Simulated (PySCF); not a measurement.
Ga2(mu-OMe)2(Cl)4 (C2H6Cl4Ga2O2), SMILES [O](C)[Ga]([Cl])[Cl].[Cl][Ga]([Cl])[O]C (of the two monomers; the molecule is their bridged dimer), neutral, multiplicity 1. Atoms are numbered in the order given.

```xyz
16

Ga     0.0000     0.0000     1.4579
Ga     0.0000     0.0000    -1.4579
O     -1.1228     0.5279     0.0000
C     -2.0767     1.5980     0.0000
H     -1.9258     2.2218     0.8937
H     -3.0952     1.1820     0.0000
H     -1.9258     2.2218    -0.8937
Cl     0.6200     1.7490     2.5268
Cl    -0.6200    -1.7490     2.5268
O      1.1228    -0.5279     0.0000
C      2.0767    -1.5980     0.0000
H      1.9258    -2.2218    -0.8937
H      1.9258    -2.2218     0.8937
H      3.0952    -1.1820     0.0000
Cl     0.6200     1.7490    -2.5268
Cl    -0.6200    -1.7490    -2.5268
```

The structure is a stationary point at r2SCAN-D4/def2-SVP. The isomer is the one that the SMILES or the coordinates give; other isomers of the formula were not compared. Other conformers were not sampled.

These are PBE/pcSseg-1 (PySCF) values and carry that method's errors.

GIAO shieldings, no solvent; atoms alike by connectivity are averaged. δ = σ(ref) − σ: ¹⁷O against H2O (σ = 334.3 ppm); ¹³C against TMS (σ = 182.0 ppm); ¹H against TMS (σ = 31.49 ppm); ³⁵Cl against HCl (σ = 936.5 ppm), references at their B3LYP-D3(BJ)/def2-TZVP geometries, non-relativistic (without spin–orbit terms, shifts of atoms bonded to Cl or Br come out too high).

```csv
atoms,nucleus,count,δ (ppm)
"O3, O10",¹⁷O,2,___
"C4, C11",¹³C,2,59.3
"H5, H6, H7, H12, H13, H14",¹H,6,4.22
"Cl8, Cl9, Cl15, Cl16",³⁵Cl,4,___
```

Question: What belongs in the gaps? (An estimate is asked for; the answer gives what the named calculation found.)

Answer: 
- Cl8, Cl9, Cl15, Cl16, δ (ppm): 15.1
- O3, O10, δ (ppm): 74.0
